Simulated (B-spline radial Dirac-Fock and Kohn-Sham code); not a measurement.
Cf⁸⁵⁺: eigenvalues, ΔSCF and the reference

System: the Cf⁸⁵⁺ ion, 1s2 2s2 2p6 3s2 3p1.

The density-functional columns are spherical, spin-unpolarised Dirac-Kohn-Sham results without Breit or QED terms: −ε is minus the orbital energy of the initial state and ΔSCF the difference of two total energies. The reference in the last column comes from Dirac-Fock energy differences between relaxed states, corrected for Breit and QED terms. All numbers are from an atomic code on a B-spline grid, in eV; a selection of levels is shown. For the 1s level of heavy atoms much of the gap between ΔSCF and the reference is the Breit and QED part, -904.5 eV here; for other levels the error of the functional can be larger.

```
level    LDA −ε  LDA ΔSCF  Dirac-Fock
   1s  143818.3  144751.2    143835.6
   2s   34209.5   34439.9     34425.0
2p1/2   33510.3   33800.0     33618.9
2p3/2   28113.6   28341.7     28277.8
   3s   13863.5   13955.2     13908.5
   3p   12616.9   12707.9     12683.8
```

Values without a named source are computed, but for edge energies of neutral atoms, which are taken from tables.
